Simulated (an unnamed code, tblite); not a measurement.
Removing an electron: BeMe(OMe) (C2H6BeO). Total charge 0; singlet. Geometry: r2SCAN-D4/def2-TZVP. The unnamed code, gas phase; energy differences of separate SCF runs; the oxidised species was run as a doublet alone.

```xyz
10

Be    0.391    0.340    0.226
C     1.563    1.353    0.897
H     1.337    2.411    0.731
H     2.556    1.172    0.472
H     1.654    1.216    1.980
O    -0.572   -0.494   -0.326
C    -1.530   -1.324   -0.878
H    -2.200   -0.761   -1.539
H    -2.138   -1.791   -0.095
H    -1.062   -2.121   -1.467
```

The xTB rows come from tblite. HOMO above LUMO, or a gap near zero within one spin, warns that the state may not be the lowest or that an electron is smeared out.

```json
{"level": "PBE-D4/def2-TZVP", "−HOMO (eV)": "6.73", "vertical IE (eV)": "9.99", "−LUMO (eV)": "0.50", "HOMO–LUMO gap (eV)": "6.23", "remarks": "gap within one spin near zero (+1 doublet)"}
{"level": "r2SCAN-D4/def2-TZVP", "−HOMO (eV)": "7.00", "vertical IE (eV)": "10.11", "−LUMO (eV)": "-0.11", "HOMO–LUMO gap (eV)": "7.11", "remarks": "gap within one spin near zero (+1 doublet)"}
{"level": "PBE0-D4/def2-TZVP", "−HOMO (eV)": "8.24", "vertical IE (eV)": "10.42", "−LUMO (eV)": "-0.09", "HOMO–LUMO gap (eV)": "8.33", "remarks": "–"}
```

Estimate the rows for GFN1-xTB, GFN2-xTB.


```
   level  −HOMO (eV)  vertical IE (eV)  −LUMO (eV)  HOMO–LUMO gap (eV)
GFN1-xTB       11.20             14.74        3.76                7.44
GFN2-xTB       10.13             13.78        3.15                6.99
```

Relaxing the oxidised species (r2SCAN-D4/def2-TZVP) changes its energy by -0.32 eV at PBE-D4/def2-TZVP, so the adiabatic ionisation energy to this nearest minimum is 9.68 eV. At PBE0-D4/def2-TZVP it is 9.97 eV.    Raw xTB energy differences between charge states are shifted by several eV; the methods need an empirical correction for them.

Wall-clock times with 10 atoms in the input: PBE-D4/def2-TZVP single point in the unnamed code (3 runs), 1.4 to 5.5 s each on 4 threads; PBE0-D4/def2-TZVP single point in the unnamed code (2 runs), 2.7 to 7.5 s each on 4 threads; r2SCAN-D4/def2-TZVP single point in the unnamed code (2 runs), 2.4 to 11 s each on 4 threads. They ran on Arm Neoverse V1. Each time covers all that its run computed. The hosts were shared, and the unnamed code was a development build.
